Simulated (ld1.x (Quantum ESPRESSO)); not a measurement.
# At (Z = 85): TM semilocal pseudisation with PBE, scalar-relativistic reference atom.

```
Element                 : astatine
Generator               : ld1.x (Quantum ESPRESSO) 7.5
Type                    : norm-conserving Troullier–Martins (semilocal form)
Functional              : PBE
Relativity              : scalar-relativistic
Frozen core             : [Xe] 4f14 5d10
Valence charge          : 7
Reference configuration : 6s2 6p5
Partial waves           : 6p (bound): rc 1.95 bohr; 6d channel at 0.05 Ry: rc 2.00 bohr; 6s (bound): rc 1.50 bohr
Local potential         : the s channel
Core correction         : none
```

All-electron outer shells of the reference configuration (PBE, scalar-relativistic, ld1.x):

| shell | level (eV) | outermost node (bohr) | outermost maximum (bohr) |
| --- | --- | --- | --- |
| 5p | -116.83 | 0.46 | 0.82 |
| 5d | -39.62 | 0.49 | 0.97 |
| 6s | -19.37 | 0.93 | 1.70 |
| 6p | -6.67 | 1.07 | 2.19 |

Results:

```json
{
  "Cutoffs needed": "55 Ry and 110 Ry (the cutoffs (Ry, on a coarse ladder) from which the occupation-weighted sum of valence levels, in a spherical-Bessel basis at the reference potential, stays within 10 and 1 mRy of its value at 400 Ry)",
  "Ghost test": "no extra level below or beside the all-electron valence levels (p, d, s tested); the semilocal form is local in each channel, so this says nothing of the separable form that plane-wave codes build from it (spherical-Bessel basis up to 400 Ry, 20 bohr box)",
  "Largest excitation error": "-53 meV (all-electron minus pseudo) for 6s2 6p2, out of 7 test configurations"
}
```

Generation and tests took about 4.5 s on one core of a shared server CPU.
